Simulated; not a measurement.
Reaction (silylene formation by 1,1-elimination): `F[C]1=C([SiH3])[CH2][AlH]1` → `F[C]1=C[CH2][AlH]1` + `[SiH2]`

Program: an electronic-structure code. Geometries: PBE0-D4/def2-TZVP. ΔE: electronic, gas phase. CBS: MP2 limit from def2 TZ/QZ plus the TZ coupled-cluster correction, frozen cores. This one scheme is used for every species. Functionals use def2-TZVPP. B3LYP here is the variant with VWN-RPA as its local correlation; programs differ in this.

`F[C]1=C([SiH3])[CH2][AlH]1`:

```xyz
12

F    -1.292    1.032   -1.901
C    -0.897    0.963   -0.628
C    -0.053    0.018   -0.162
Si    0.742   -1.375   -1.124
C     0.203    0.217    1.338
Al   -1.024    1.740    1.132
H     0.344   -2.669   -0.505
H     0.348   -1.366   -2.554
H     2.220   -1.250   -1.013
H    -0.112   -0.642    1.937
H     1.254    0.411    1.563
H    -1.735    2.921    1.917
```

`F[C]1=C[CH2][AlH]1`:

```xyz
9

F    -0.644   -1.619   -1.929
C    -0.315   -0.665   -1.055
C    -0.107   -0.901    0.254
C     0.254    0.363    1.016
Al    0.063    1.198   -0.759
H    -0.188   -1.884    0.723
H     1.244    0.316    1.476
H    -0.466    0.611    1.799
H     0.158    2.581   -1.526
```

`[SiH2]`:

```xyz
3

Si   -0.189   -0.686    0.017
H     0.753    0.140   -0.852
H    -0.564    0.546    0.835
```

**Question.** Is it downhill or uphill in electronic energy at CCSD(T)/CBS, and by how much? (Estimate.)

**Answer.** The program gave: Uphill: ΔE = +58.7 kcal/mol.

**Question.** What do these levels give: PBE-D4, B3LYP-D4, r2SCAN, PBE0, B3LYP, MP2/def2-TZVPP, SCS-MP2/def2-TZVPP, CCSD/def2-TZVPP, CCSD(T)/def2-TZVPP, MP2/def2-QZVPP, MP2/CBS(def2), CCSD/CBS(def2)? (Best estimate.)

**Answer.** The calculation gave: PBE-D4 59.8, B3LYP-D4 57.9, r2SCAN 62.9, PBE0 59.2, B3LYP 54.1, MP2/def2-TZVPP 62.6, SCS-MP2/def2-TZVPP 59.4, CCSD/def2-TZVPP 55.7, CCSD(T)/def2-TZVPP 57.3, MP2/def2-QZVPP 63.5, MP2/CBS(def2) 64.1, CCSD/CBS(def2) 57.2 kcal/mol.

Largest T1 diagnostic among the species: 0.014.

In def2-TZVPP, CCSD(T) changes the Hartree–Fock value by +4.6 kcal/mol (the triples alone add +1.6 kcal/mol) and MP2 changes it by +10.0 kcal/mol. From PBE to PBE0 (25 % exact exchange), in def2-TZVPP and without D4, ΔE moves by +1.7 kcal/mol. The D4 term adds +3.9 kcal/mol with B3LYP and +2.1 kcal/mol with PBE0; it sums over pairs of atoms, weighted by their polarisabilities, and B3LYP, whose exchange is more repulsive, gets the larger term.

Wall times of runs on species here (3 to 12 atoms): CCSD(T)/def2-QZVPP single point, 2.1 s on 2 threads; PBE-D4/def2-TZVPP single point (3 runs), 0.3 to 3.7 s each on 2 to 4 threads; B3LYP-D4/def2-TZVPP single point (3 runs), 0.3 to 6.5 s each on 2 to 4 threads; MP2/def2-QZVPP single point (2 runs), 28 to 32 s each on 2 to 4 threads; PBE0-D4/def2-TZVP vibrational analysis (2 runs), 0.9 s to 3.2 min each on 2 threads; CCSD(T)/def2-TZVPP single point (3 runs), 0.35 s to 4.5 min each on 2 to 4 threads. They ran on Arm Neoverse V1 or Arm Neoverse V2 (where recorded). Some hosts were shared with other jobs. The program was a development build.
